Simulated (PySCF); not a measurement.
PySCF input for C₃H₅FOSi, SMILES F[Si@H]1C=CCO1, HF/def2-TZVP. Coordinates come from a B3LYP-D3(BJ)/def2-SVP optimisation. The structure was generated by enumeration; whether it is a known compound was not checked. The values are those of a single conformer.

```python
import numpy as np
from pyscf import gto, scf, dft, lo
from pyscf.data import radii
from pyscf.prop.polarizability import rks as pol

mol = gto.M(
    atom='''
    F     1.75225670    0.07996305   -1.16710158
    Si    0.88683286    0.00255302    0.20842143
    C    -0.38125519    1.34750241    0.34996529
    C    -1.57833249    0.74006827    0.25675300
    C    -1.56899694   -0.76320596    0.11633905
    O    -0.23442987   -1.23546596    0.14317375
    H     1.89001815   -0.21197600    1.27241742
    H    -0.28181983    2.43022508    0.44873351
    H    -2.54244978    1.26240894    0.27003749
    H    -2.06284509   -1.06600937   -0.82713223
    H    -2.14192728   -1.23251904    0.93822383
    ''',
    basis='def2-TZVP',
    charge=0,
    spin=0,
    max_memory=1600,
    verbose=4,
)
mf = scf.RHF(mol).density_fit(auxbasis='def2-universal-jkfit')
mf.conv_tol = 1e-10
mf.max_cycle = 100
mf.kernel()
mf.analyze()

dm = mf.make_rdm1()
dma, dmb = (dm[0], dm[1]) if dm.ndim == 3 else (dm / 2, dm / 2)
S, Zs, sl = mol.intor('int1e_ovlp'), mol.atom_charges(), mol.aoslice_by_atom()[:, 2:]
def atom_sum(d, blocks=sl):
    return np.array([d[p0:p1].sum() for p0, p1 in blocks])
pop = {'Mulliken': (atom_sum(np.diag(dma @ S)), atom_sum(np.diag(dmb @ S)))}
for name, c in (('lowdin', lo.orth_ao(mol, 'lowdin', pre_orth_ao=None)), ('meta_lowdin', lo.orth_ao(mol, 'meta_lowdin'))):
    c = S @ c
    pop[name] = (atom_sum(np.diag(c.T @ dma @ c)), atom_sum(np.diag(c.T @ dmb @ c)))
orbo = mf.mo_coeff[:, mf.mo_occ > 0]
c = S @ lo.vec_lowdin(lo.iao.iao(mol, orbo), S)
ref = lo.iao.reference_mol(mol).aoslice_by_atom()[:, 2:]
pop['IAO'] = (atom_sum(np.diag(c.T @ dma @ c), ref), atom_sum(np.diag(c.T @ dmb @ c), ref))
for name, (a, b) in pop.items():
    print(name, 'charges', (Zs - a - b).round(4), 'spin', (a - b).round(4))
PS, RS = (dma + dmb) @ S, (dma - dmb) @ S
mayer = np.array([[(PS[a:b, c:d] * PS[c:d, a:b].T + RS[a:b, c:d] * RS[c:d, a:b].T).sum() for c, d in sl] for a, b in sl])
c = S @ lo.orth_ao(mol, 'lowdin', pre_orth_ao=None)
wa, wb = c.T @ dma @ c, c.T @ dmb @ c
wiberg = np.array([[2 * (wa[a:b, e:f]**2 + wb[a:b, e:f]**2).sum() for e, f in sl] for a, b in sl])
for i in range(mol.natm):
    for j in range(i):
        if max(mayer[i, j], wiberg[i, j]) > 0.1:
            print(f'bond order {mol.atom_symbol(j)}{j + 1}-{mol.atom_symbol(i)}{i + 1}: Mayer {mayer[i, j]:.3f}, Wiberg (Lowdin) {wiberg[i, j]:.3f}')
# multipoles about the centre of nuclear charge
Zn = np.array([gto.charge(mol.atom_pure_symbol(i)) for i in range(mol.natm)])
O = Zn @ mol.atom_coords() / Zn.sum()
R = mol.atom_coords() - O
with mol.with_common_orig(O):
    r, rr = mol.intor('int1e_r'), mol.intor('int1e_rr').reshape(3, 3, mol.nao, mol.nao)
dip = (Zs @ R - np.einsum('xij,ij->x', r, dma + dmb)) * 2.541746473
q2 = np.einsum('a,ax,ay->xy', Zs, R, R) - np.einsum('xyij,ij->xy', rr, dma + dmb)
quad = (1.5 * q2 - 0.5 * np.trace(q2) * np.eye(3)) * 1.3450342
print('dipole / D', dip.round(4), 'traceless quadrupole (Buckingham) / D A', quad.round(4))
# charges fitted to the electrostatic potential on shells of 1.4 to 2.0 van der Waals radii
rv = radii.VDW[Zn]
leb = dft.LebedevGrid.MakeAngularGrid(50)[:, :3]
pts = np.vstack([p for s in (1.4, 1.6, 1.8, 2.0) for i in range(mol.natm) for p in [mol.atom_coord(i) + s * rv[i] * leb]
                 for p in [p[(np.linalg.norm(p[:, None] - mol.atom_coords(), axis=2) >= s * rv - 1e-6).all(1)]]])
A = 1 / np.linalg.norm(pts[:, None] - mol.atom_coords(), axis=2)
V = A @ Zs - np.hstack([np.einsum('gij,ij->g', mol.intor('int1e_grids', grids=p), dma + dmb) for p in np.array_split(pts, 40)])
n = mol.natm
esp = np.linalg.solve(np.block([[A.T @ A, np.ones((n, 1))], [np.ones((1, n)), np.zeros((1, 1))]]), np.r_[A.T @ V, mol.charge])[:n]
print('ESP charges', esp.round(4))
p = pol.Polarizability(mf)
p.max_cycle_cphf = 60
try:
    alpha = p.polarizability()
except RuntimeError as err:
    print('polarisability failed:', err)
```

Output:

```
PySCF version 2.14.0

[INPUT] verbose = 4
[INPUT] num. atoms = 11
[INPUT] num. electrons = 54
[INPUT] charge = 0
[INPUT] spin (= nelec alpha-beta = 2S) = 0
[INPUT] symmetry False subgroup None
[INPUT] Mole.unit = angstrom
[INPUT] Symbol           X                Y                Z      unit          X                Y                Z       unit  Magmom
[INPUT]  1 F      1.752256700000   0.079963050000  -1.167101580000 AA    3.311285262934   0.151108264585  -2.205502345747 Bohr   0.0
[INPUT]  2 Si     0.886832860000   0.002553020000   0.208421430000 AA    1.675871223665   0.004824508591   0.393859421190 Bohr   0.0
[INPUT]  3 C     -0.381255190000   1.347502410000   0.349965290000 AA   -0.720467892669   2.546410507091   0.661338551204 Bohr   0.0
[INPUT]  4 C     -1.578332490000   0.740068270000   0.256753000000 AA   -2.982616139603   1.398526343781   0.485192851660 Bohr   0.0
[INPUT]  5 C     -1.568996940000  -0.763205960000   0.116339050000 AA   -2.964974506881  -1.442250241036   0.219848942092 Bohr   0.0
[INPUT]  6 O     -0.234429870000  -1.235465960000   0.143173750000 AA   -0.443008249717  -2.334692300623   0.270559175727 Bohr   0.0
[INPUT]  7 H      1.890018150000  -0.211976000000   1.272417420000 AA    3.571616673957  -0.400576584981   2.404520439926 Bohr   0.0
[INPUT]  8 H     -0.281819830000   2.430225080000   0.448733510000 AA   -0.532562295171   4.592459822249   0.847983436815 Bohr   0.0
[INPUT]  9 H     -2.542449780000   1.262408940000   0.270037490000 AA   -4.804533769661   2.385607153802   0.510296899465 Bohr   0.0
[INPUT] 10 H     -2.062845090000  -1.066009370000  -0.827132230000 AA   -3.898212257504  -2.014465755520  -1.563053383501 Bohr   0.0
[INPUT] 11 H     -2.141927280000  -1.232519040000   0.938223830000 AA   -4.047655937935  -2.329123428912   1.772986082240 Bohr   0.0

nuclear repulsion = 302.412250593353
number of shells = 88
number of NR pGTOs = 333
number of NR cGTOs = 222
basis = def2-TZVP
ecp = {}


[settings echo left out]
init E= -580.898602933373
  HOMO = -0.272873803906025  LUMO = 0.0248280235413416  gap/eV = 8.10088
cycle= 1 E= -579.846929370836  delta_E= 1.05  |g|= 0.747  |ddm|= 2.54
  HOMO = -0.416920553330162  LUMO = 0.0709662311163595  gap/eV = 13.27608
cycle= 2 E= -579.942636138399  delta_E= -0.0957  |g|= 0.463  |ddm|= 0.651
  HOMO = -0.392355890354025  LUMO = 0.103335337717238  gap/eV = 13.48845
cycle= 3 E= -579.977453139923  delta_E= -0.0348  |g|= 0.0706  |ddm|= 0.248
  HOMO = -0.388072193080184  LUMO = 0.110447709751483  gap/eV = 13.56542
cycle= 4 E= -579.979163932313  delta_E= -0.00171  |g|= 0.0152  |ddm|= 0.0929
  HOMO = -0.38894862178001  LUMO = 0.109887352507462  gap/eV = 13.57402
cycle= 5 E= -579.979236410196  delta_E= -7.25e-05  |g|= 0.00508  |ddm|= 0.0194
  HOMO = -0.388983560873143  LUMO = 0.109797085319007  gap/eV = 13.57251
cycle= 6 E= -579.979244692344  delta_E= -8.28e-06  |g|= 0.00157  |ddm|= 0.00578
  HOMO = -0.388925175512803  LUMO = 0.109825561366648  gap/eV = 13.57170
cycle= 7 E= -579.979245920564  delta_E= -1.23e-06  |g|= 0.000575  |ddm|= 0.00263
  HOMO = -0.388905810930247  LUMO = 0.10982919478226  gap/eV = 13.57127
cycle= 8 E= -579.979246112259  delta_E= -1.92e-07  |g|= 0.00021  |ddm|= 0.000991
  HOMO = -0.388886941488309  LUMO = 0.109831524447487  gap/eV = 13.57082
cycle= 9 E= -579.979246153579  delta_E= -4.13e-08  |g|= 6.59e-05  |ddm|= 0.000526
  HOMO = -0.388887401991369  LUMO = 0.109828549907941  gap/eV = 13.57075
cycle= 10 E= -579.979246157988  delta_E= -4.41e-09  |g|= 2.36e-05  |ddm|= 0.000156
  HOMO = -0.388887243856239  LUMO = 0.109828130058228  gap/eV = 13.57074
cycle= 11 E= -579.979246158442  delta_E= -4.54e-10  |g|= 7.24e-06  |ddm|= 5.67e-05
  HOMO = -0.388887875701293  LUMO = 0.109827732863033  gap/eV = 13.57074
cycle= 12 E= -579.97924615847  delta_E= -2.8e-11  |g|= 3.63e-06  |ddm|= 9.41e-06
  HOMO = -0.388888066713619  LUMO = 0.109827713788414  gap/eV = 13.57075
Extra cycle  E= -579.979246158475  delta_E= -5.34e-12  |g|= 1.88e-06  |ddm|= 4.29e-06
converged SCF energy = -579.979246158475
**** SCF Summaries ****
Total Energy =                        -579.979246158475235
Nuclear Repulsion Energy =             302.412250593353292
One-electron Energy =                -1402.492655732112553
Two-electron Energy =                  520.101158980284026
Two-electron Coulomb Energy =          576.304453946325339
DFT Exchange-Correlation Energy =      -56.203294966041312
HOMO-LUMO gap [eV] =                    13.570747617506422
**** MO energy ****
MO #1   energy= -68.825318492688   occ= 2
MO #2   energy= -26.2738568014827  occ= 2
MO #3   energy= -20.5594034359854  occ= 2
MO #4   energy= -11.3006284138101  occ= 2
MO #5   energy= -11.2674432156254  occ= 2
MO #6   energy= -11.2299868645898  occ= 2
MO #7   energy= -6.16609827622219  occ= 2
MO #8   energy= -4.27381333349849  occ= 2
MO #9   energy= -4.27355643600965  occ= 2
MO #10  energy= -4.27285642703133  occ= 2
MO #11  energy= -1.56925601067353  occ= 2
MO #12  energy= -1.3644327516354   occ= 2
[...]
pop of  1 Si 3dxz         0.01934
pop of  1 Si 3dx2-y2      0.00600
pop of  1 Si 4dxy         0.00423
pop of  1 Si 4dyz         0.00121
pop of  1 Si 4dz^2        0.00241
pop of  1 Si 4dxz         0.00574
pop of  1 Si 4dx2-y2      0.00244
pop of  1 Si 4f-3         0.00057
pop of  1 Si 4f-2         0.00179
pop of  1 Si 4f-1         0.00025
pop of  1 Si 4f+0         0.00153
pop of  1 Si 4f+1         0.00141
pop of  1 Si 4f+2         0.00098
pop of  1 Si 4f+3         0.00066
pop of  2 C 1s            1.99999
pop of  2 C 2s            1.06429
pop of  2 C 3s            0.00279
pop of  2 C 4s            0.00243
pop of  2 C 5s            0.00022
pop of  2 C 2px           1.15144
pop of  2 C 2py           1.14788
pop of  2 C 2pz           1.03489
pop of  2 C 3px           0.00357
pop of  2 C 3py           0.00242
pop of  2 C 3pz           0.00772
pop of  2 C 4px           0.00167
pop of  2 C 4py           0.00173
pop of  2 C 4pz           0.00020
pop of  2 C 3dxy          0.00410
pop of  2 C 3dyz          0.00182
pop of  2 C 3dz^2         0.00322
pop of  2 C 3dxz          0.00123
pop of  2 C 3dx2-y2       0.00128
pop of  2 C 4dxy          0.00029
pop of  2 C 4dyz          0.00018
pop of  2 C 4dz^2         0.00022
pop of  2 C 4dxz          0.00019
pop of  2 C 4dx2-y2       0.00079
pop of  2 C 4f-3          0.00105
pop of  2 C 4f-2          0.00003
pop of  2 C 4f-1          0.00059
pop of  2 C 4f+0          0.00032
pop of  2 C 4f+1          0.00037
pop of  2 C 4f+2          0.00006
pop of  2 C 4f+3          0.00024
pop of  3 C 1s            1.99999
pop of  3 C 2s            1.00581
pop of  3 C 3s            0.00326
pop of  3 C 4s            0.00038
pop of  3 C 5s            0.00011
pop of  3 C 2px           1.09180
pop of  3 C 2py           1.02734
pop of  3 C 2pz           0.89972
pop of  3 C 3px           0.00319
pop of  3 C 3py           0.00441
pop of  3 C 3pz           0.00593
pop of  3 C 4px           0.00084
pop of  3 C 4py           0.00025
pop of  3 C 4pz           0.00029
pop of  3 C 3dxy          0.00181
pop of  3 C 3dyz          0.00051
pop of  3 C 3dz^2         0.00269
pop of  3 C 3dxz          0.00280
pop of  3 C 3dx2-y2       0.00293
pop of  3 C 4dxy          0.00064
pop of  3 C 4dyz          0.00009
pop of  3 C 4dz^2         0.00014
pop of  3 C 4dxz          0.00012
pop of  3 C 4dx2-y2       0.00040
pop of  3 C 4f-3          0.00109
pop of  3 C 4f-2          0.00011
pop of  3 C 4f-1          0.00032
pop of  3 C 4f+0          0.00020
pop of  3 C 4f+1          0.00048
pop of  3 C 4f+2          0.00004
pop of  3 C 4f+3          0.00013
pop of  4 C 1s            1.99999
pop of  4 C 2s            0.98252
pop of  4 C 3s            0.00313
pop of  4 C 4s            0.00101
pop of  4 C 5s            0.00009
pop of  4 C 2px           0.80938
pop of  4 C 2py           0.98274
pop of  4 C 2pz           1.10933
pop of  4 C 3px           0.00453
pop of  4 C 3py           0.00538
pop of  4 C 3pz           0.00344
pop of  4 C 4px           0.00048
pop of  4 C 4py           0.00032
pop of  4 C 4pz           0.00087
pop of  4 C 3dxy          0.00200
pop of  4 C 3dyz          0.00109
pop of  4 C 3dz^2         0.00334
pop of  4 C 3dxz          0.00530
pop of  4 C 3dx2-y2       0.00480
pop of  4 C 4dxy          0.00062
pop of  4 C 4dyz          0.00024
pop of  4 C 4dz^2         0.00030
pop of  4 C 4dxz          0.00009
pop of  4 C 4dx2-y2       0.00011
pop of  4 C 4f-3          0.00066
pop of  4 C 4f-2          0.00015
pop of  4 C 4f-1          0.00043
pop of  4 C 4f+0          0.00015
pop of  4 C 4f+1          0.00096
pop of  4 C 4f+2          0.00015
pop of  4 C 4f+3          0.00017
pop of  5 O 1s            1.99999
pop of  5 O 2s            1.63357
pop of  5 O 3s            0.00252
pop of  5 O 4s            0.00130
pop of  5 O 5s            0.00008
pop of  5 O 2px           1.36594
pop of  5 O 2py           1.78462
pop of  5 O 2pz           1.87272
pop of  5 O 3px           0.00243
pop of  5 O 3py           0.00420
pop of  5 O 3pz           0.00621
pop of  5 O 4px           0.00191
pop of  5 O 4py           0.00291
pop of  5 O 4pz           0.00177
pop of  5 O 3dxy          0.00493
pop of  5 O 3dyz          0.00297
pop of  5 O 3dz^2         0.00261
pop of  5 O 3dxz          0.00009
pop of  5 O 3dx2-y2       0.00208
pop of  5 O 4dxy          0.00043
pop of  5 O 4dyz          0.00035
pop of  5 O 4dz^2         0.00031
pop of  5 O 4dxz          0.00010
pop of  5 O 4dx2-y2       0.00017
pop of  5 O 4f-3          0.00020
pop of  5 O 4f-2          0.00002
pop of  5 O 4f-1          0.00013
pop of  5 O 4f+0          0.00016
pop of  5 O 4f+1          0.00020
pop of  5 O 4f+2          0.00003
pop of  5 O 4f+3          0.00015
pop of  6 H 1s            1.14330
pop of  6 H 2s            0.00440
pop of  6 H 3s            0.00134
pop of  6 H 2px           0.00333
pop of  6 H 2py           0.00036
pop of  6 H 2pz           0.00332
pop of  7 H 1s            0.86952
pop of  7 H 2s            0.00546
pop of  7 H 3s            0.00210
pop of  7 H 2px           0.00007
pop of  7 H 2py           0.00119
pop of  7 H 2pz           0.00008
pop of  8 H 1s            0.87721
pop of  8 H 2s            0.00613
pop of  8 H 3s            0.00224
pop of  8 H 2px           0.00098
pop of  8 H 2py           0.00049
pop of  8 H 2pz           0.00006
pop of  9 H 1s            0.88894
pop of  9 H 2s            0.00554
pop of  9 H 3s            0.00222
pop of  9 H 2px           0.00035
pop of  9 H 2py           0.00034
pop of  9 H 2pz           0.00116
pop of  10 H 1s           0.88867
pop of  10 H 2s           0.00556
pop of  10 H 3s           0.00221
pop of  10 H 2px          0.00044
pop of  10 H 2py          0.00055
pop of  10 H 2pz          0.00085
 [note: PySCF takes these on meta-Lowdin orbitals]
 ** Mulliken atomic charges  **
charge of    0F =     -0.56602
charge of    1Si =      1.39833
charge of    2C =     -0.43721
charge of    3C =     -0.05784
charge of    4C =      0.07622
charge of    5O =     -0.69510
charge of    6H =     -0.15605
charge of    7H =      0.12160
charge of    8H =      0.11290
charge of    9H =      0.10144
charge of   10H =      0.10173
Dipole moment(X, Y, Z, Debye): -2.36242,  1.35241,  1.33786
Mulliken charges [-0.4264  0.9683 -0.3862 -0.1607  0.1259 -0.5297 -0.064   0.1384  0.1314
  0.1013  0.1017] spin [0. 0. 0. 0. 0. 0. 0. 0. 0. 0. 0.]
lowdin charges [-0.0707  0.2456 -0.2581 -0.1415 -0.2656  0.0257 -0.0538  0.1302  0.1365
  0.1263  0.1254] spin [0. 0. 0. 0. 0. 0. 0. 0. 0. 0. 0.]
meta_lowdin charges [-0.566   1.3983 -0.4372 -0.0578  0.0762 -0.6951 -0.1561  0.1216  0.1129
  0.1014  0.1017] spin [0. 0. 0. 0. 0. 0. 0. 0. 0. 0. 0.]
IAO charges [-0.5933  1.5631 -0.5237 -0.0915  0.0206 -0.73   -0.1998  0.1514  0.143
  0.1297  0.1303] spin [0. 0. 0. 0. 0. 0. 0. 0. 0. 0. 0.]
bond order F1-Si2: Mayer 0.950, Wiberg (Lowdin) 1.592
bond order Si2-C3: Mayer 0.979, Wiberg (Lowdin) 1.068
bond order Si2-C4: Mayer 0.078, Wiberg (Lowdin) 0.312
bond order C3-C4: Mayer 1.922, Wiberg (Lowdin) 2.040
bond order Si2-C5: Mayer 0.029, Wiberg (Lowdin) 0.211
bond order C3-C5: Mayer -0.019, Wiberg (Lowdin) 0.227
bond order C4-C5: Mayer 0.991, Wiberg (Lowdin) 1.202
bond order Si2-O6: Mayer 1.043, Wiberg (Lowdin) 1.421
bond order C4-O6: Mayer 0.001, Wiberg (Lowdin) 0.112
bond order C5-O6: Mayer 0.937, Wiberg (Lowdin) 1.453
bond order Si2-H7: Mayer 0.983, Wiberg (Lowdin) 0.928
bond order C3-H8: Mayer 0.957, Wiberg (Lowdin) 0.868
bond order C4-H8: Mayer -0.002, Wiberg (Lowdin) 0.111
bond order C4-H9: Mayer 0.956, Wiberg (Lowdin) 0.849
bond order C5-H10: Mayer 0.972, Wiberg (Lowdin) 0.876
bond order C5-H11: Mayer 0.975, Wiberg (Lowdin) 0.876
dipole / D [-2.3624  1.3524  1.3379] traceless quadrupole (Buckingham) / D A [[ 4.5885  0.7172  3.8994]
 [ 0.7172 -0.3307  1.0007]
 [ 3.8994  1.0007 -4.2578]]
ESP charges [-0.3624  1.0242 -0.5662 -0.0134 -0.0188 -0.473  -0.1598  0.2196  0.1299
  0.1181  0.1018]
Isotropic polarizability 53.8610338273
Polarizability anisotropy 21.6310459587
```

Self-consistency was reached. Polarizabilities are in bohr³. The anisotropy that PySCF prints is formed from the diagonal elements of the tensor only; the off-diagonal elements are not zero in this frame (xy 4.47, xz 1.87, yz 0.85 bohr³), so the true, rotation-invariant anisotropy is larger.
